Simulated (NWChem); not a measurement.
C4H6O; SMILES CC1=COC1

Results from NWChem. Pople sets run with spherical d functions. Each level has its own optimisation; frequencies are unscaled. Brackets give each atom's bonded neighbours. One conformer.

| level | r C–C [C(CCC)–C(CHHH)] (Å) | r C–C [C(CCC)–C(CHO)] (Å) | r C–C [C(CCC)–C(CHHO)] (Å) | r C–O [C(CHO)–O(CC)] (Å) | highest harmonic frequency (cm⁻¹) | lowest (cm⁻¹) | zero-point energy (kcal/mol) | dipole (D) |
|---|---|---|---|---|---|---|---|---|
| Hartree-Fock/3-21G | 1.486 | 1.320 | 1.536 | 1.430 | 3460 | 153 | 61.2 | 2.53 |
| Hartree-Fock/6-31G* | 1.489 | 1.319 | 1.514 | 1.373 | 3430 | 165 | 61.6 | 1.98 |
| PBE0/def2-SVP | 1.479 | 1.344 | 1.509 | 1.376 | 3241 | 151 | 57.3 | 1.66 |
